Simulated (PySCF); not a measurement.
CrFO₂ (SMILES [O]=[Cr](=[O])[F]), doublet, geometry from GFN2-xTB (such geometries of metal compounds can be far from the true shape) (the multiplicity is a formal guess).

The PySCF input:
```python
from pyscf import gto, scf, dft
import numpy

mol = gto.M(
    atom='''
Cr    0.02076939   -0.01910847    0.01855706
O     1.47023574   -0.30501994   -0.40978795
O    -0.42309097   -0.65838513    1.34539195
F    -0.98618039    0.90731598   -0.88113348
''',
    basis='aug-cc-pvdz',
    spin=1,
    verbose=4,
)
print('smallest overlap eigenvalue', numpy.linalg.eigvalsh(mol.intor('int1e_ovlp'))[0])

mf = dft.UKS(mol)
mf.xc = 'blyp'
mf = mf.density_fit(auxbasis='def2-universal-jkfit')
mf.kernel()
```

**Question.** What does this run give for the <S^2>, Mulliken (on the basis functions themselves) charges in atom order?

**Answer.** 
| Item | Value |
|---|---|
| <S^2> | 0.757 |
| Mulliken (on the basis functions themselves) charges in atom order | Cr1 1.20, O2 -0.40, O3 -0.40, F4 -0.40 |

These values belong to the state on which the SCF converged, which isn't shown to be the lowest.
